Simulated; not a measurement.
All-electron atom: Ni II in [Ar] 3d8 4s1 (not the ground configuration).

Calculated with a radial shooting solver on a logarithmic mesh with Libxc functionals: Dirac Kohn-Sham, LDA (Slater exchange, VWN5 correlation), spin-unpolarised, spherical densities, finite nucleus; open shells fill j = l - 1/2 first; Fermi nuclear charge, rms radius 3.7757 fm.

Energy parts (eV):
total: -41300.398
kinetic: 41950.285
electron-nucleus: -99056.656
Hartree: 17453.713
exchange-correlation: -1647.741

Orbitals (lengths in bohr, moments of r in powers of bohr; r(max) is where P^2 peaks):
orbital  occ.  eigenvalue (eV)   r(max)      <r>   <1/r>
1s1/2       2        -8202.238  0.03546  0.05417   28.05
2s1/2       2        -988.4950   0.2050   0.2452   6.085
2p1/2       2        -864.5551   0.1630   0.2133   6.045
2p3/2       4        -847.1115   0.1657   0.2165   5.919
3s1/2       2        -119.6424   0.6402   0.7418   1.922
3p1/2       2         -81.9132   0.6417   0.7729   1.793
3p3/2       4         -79.6960   0.6495   0.7832   1.763
3d3/2       4         -18.3942   0.6255   0.9879   1.377
3d5/2       4         -18.1513   0.6283   0.9946   1.368
4s1/2       1         -13.5022    2.112    2.519  0.5163

The highest occupied level is 4s1/2 at -13.502 eV. The density falls to 0.001 e/bohr^3 at r = 3.73 bohr.

The run behind this took 0.13 s on one thread of Arm Neoverse N1. The host was shared with other jobs, which can slow a run.
